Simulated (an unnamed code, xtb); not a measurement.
Stretching the C3–H4 bond in CH5BSe (SMILES CB[SeH]) (multiplicity 1 held, fragments rigid). Energies count from the point at 1.096 Å.
Geometry at that point (charge 0, multiplicity 1):
```xyz
8

B     -0.1528    -0.5534     1.0626
H     -1.1320    -0.5894     1.7355
C      1.1691    -1.2645     1.4816
H      0.9786    -2.3331     1.6320
H      1.4936    -0.8885     2.4585
H      2.0000    -1.1608     0.7826
Se    -0.2340     0.4253    -0.5976
H     -1.6347     0.8649    -0.4932
```

Restricted levels (R-, RO-) in cc, def2 and unpolarised 6-31G sets keep to the state of the molecule at rest. Unrestricted levels (U-) break spin symmetry where that is lower. Active spaces are followed from a long bond inwards. Levels need not reach the same state.

Frozen-core correlation. Filled d and f shells under p-block atoms count as core.

The values were computed with the unnamed code (Gaussian basis) for Hartree–Fock, density functionals and correlated methods; xtb for the GFN methods.  The GFN methods have no spin term and hold the electronic entropy of 300 K.

```csv
level,energy at R = 3.507 Å (kcal/mol)
GFN2-xTB,123.90
R-HF/cc-pVTZ,180.57
R-PBE/cc-pVTZ,132.08
R-r2SCAN/cc-pVTZ,[?]
U-wB97X-V/cc-pVTZ,111.91
R-CCSD/cc-pVTZ,125.28
R-CCSD(T)/cc-pVTZ,100.16
"FIC-MRCISD on CASSCF(2,2)/cc-pVTZ",108.56
"FIC-MRCISD+Q on CASSCF(2,2)/cc-pVTZ",110.09
```

This far out, coupled cluster on a closed-shell reference breaks down: R-CCSD ends too high and R-CCSD(T) falls too low (the multireference values lie between them), which is a failure of the method and not the bond's true energy.

**Question.** Some entries are withheld; supply them.

**Answer.** 
- R-r2SCAN/cc-pVTZ, energy at R = 3.507 Å (kcal/mol): 140.89

Doubts at one or more of the structures used: a restricted determinant that unrestricted orbitals would lower (R-HF/cc-pVTZ, R-PBE/cc-pVTZ, R-r2SCAN/cc-pVTZ, R-CCSD/cc-pVTZ, R-CCSD(T)/cc-pVTZ); a spin-contaminated determinant (U-wB97X-V/cc-pVTZ); other coupled-cluster roots lie near (R-CCSD/cc-pVTZ, R-CCSD(T)/cc-pVTZ); T1 above 0.05 (R-CCSD/cc-pVTZ, R-CCSD(T)/cc-pVTZ).

The unnamed code is an electronic-structure program.
